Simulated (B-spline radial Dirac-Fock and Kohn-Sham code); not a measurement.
## Binding energies of Np⁷⁰⁺

System: Np⁷⁰⁺, configuration [Ar] 3d5; nuclear rms radius 5.7436 fm (A = 237).

Input file task.json (cfg lists n, l and occupation; rrms is the nuclear radius in fm):

```json
{"items": [{
  "Z": 93,
  "q": 70,
  "cfg": [[1, 0, 2], [2, 0, 2], [2, 1, 6], [3, 0, 2], [3, 1, 6], [3, 2, 5]],
  "A": 237,
  "rrms": 5.7436,
  "do": ["binding"]
}]}
```

Run with: `python xray_run.py task.json out`

The computed values come from a radial finite-basis atomic code: Dirac-Fock (average of configuration) total-energy differences with a finite nucleus, the Breit interaction including its frequency dependence, and self-energy and vacuum-polarisation corrections. No correlation. Energies are counted from the vacuum level.

All terms are in eV, carry their sign (relaxation lowers the binding energy) and add up to the binding energy; ⟨r⟩ is the mean radius of the orbital in the initial state.

```
subshell  −ε (Koopmans)  relaxation    Gaunt  retardation      QED  binding energy  ⟨r⟩ (bohr)
       K       124925.4      -49.96  -550.95        52.97  -266.61        124110.9       0.013
      L1        27837.4      -14.83   -68.25         5.21   -45.09         27714.4       0.055
      L2        27050.7      -19.08  -112.03         9.74    -4.06         26925.2       0.045
      L3        22962.7      -14.64   -70.04        16.37    -6.23         22888.1       0.055
      M1        10527.9       -2.14   -16.40         1.54   -11.63         10499.3       0.139
      M2        10194.2       -2.73   -26.36         2.32    -1.56         10165.9       0.130
      M3         9151.5       -1.97   -16.71         4.29    -2.02          9135.1       0.146
    M4,5         8588.5       -2.72    -9.91         1.67     0.20          8577.8       0.130
```

For the deepest level, K (1s), the Breit terms make up -0.401 % of the binding energy, QED -0.215 % and orbital relaxation -0.040 %.

Going to the tabulated ground configuration of the next ion removes an electron from M4,5 (3d), computed at 8577.8 eV. NIST lists 8480 ± 60 eV as the ionisation energy of this species (theoretical), -97.76 eV from the computed value. Where a p, d or f shell is open in either ion the computed value averages over both j values and all terms, while the table refers to the lowest levels; that difference holds spin-orbit splitting (largest in heavy or highly charged ions), term energies where several electrons share open shells, and correlation, and it can reach 10 % or more.
